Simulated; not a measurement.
Am V, configuration [Xe] 4f14 5d10 5f5 6p6 7s2 (not the ground configuration). All-electron calculation, scalar-relativistic Kohn-Sham, PBE, spin-unpolarised, spherical densities, point nucleus. Program: a radial shooting solver on a logarithmic mesh with Libxc functionals.

Unscreened Slater integrals over Kohn-Sham orbitals (eV).

\begin{tabular}{lr}
integral & value \\ \hline
F0(7s,7s) & 8.8489 \\
F0(7s,5f) & 11.013 \\
G3(7s,5f) & 0.77610 \\
F0(7s,6p) & 10.481 \\
G1(7s,6p) & 1.2156 \\
F0(7s,5d) & 11.384 \\
G2(7s,5d) & 0.55416 \\
F0(5f,5f) & 21.754 \\
F2(5f,5f) & 11.034 \\
F4(5f,5f) & 7.2686 \\
F6(5f,5f) & 5.3577 \\
F0(5f,6p) & 17.461 \\
F2(5f,6p) & 7.8798 \\
G2(5f,6p) & 4.9548 \\
G4(5f,6p) & 3.7513 \\
F0(5f,5d) & 24.871 \\
F2(5f,5d) & 12.093 \\
F4(5f,5d) & 7.8694 \\
G1(5f,5d) & 14.510 \\
G3(5f,5d) & 9.0089 \\
G5(5f,5d) & 6.4458 \\
F0(6p,6p) & 15.497 \\
F2(6p,6p) & 8.5446 \\
F0(6p,5d) & 18.719 \\
F2(6p,5d) & 6.5123 \\
G1(6p,5d) & 1.9132 \\
G3(6p,5d) & 1.8569 \\
F0(5d,5d) & 29.940 \\
F2(5d,5d) & 15.887 \\
F4(5d,5d) & 10.847 \\
\end{tabular}

Derived for the open shells (J is the average intra-shell exchange parameter used in DFT+U). 5f: F4/F2 = 0.659, F6/F2 = 0.486, J = (286 F2 + 195 F4 + 250 F6)/6435 = 0.9188 eV.

The calculation behind this took 0.18 s of wall time on one thread of Arm Neoverse V2. The host was shared with other jobs, which can slow a run.
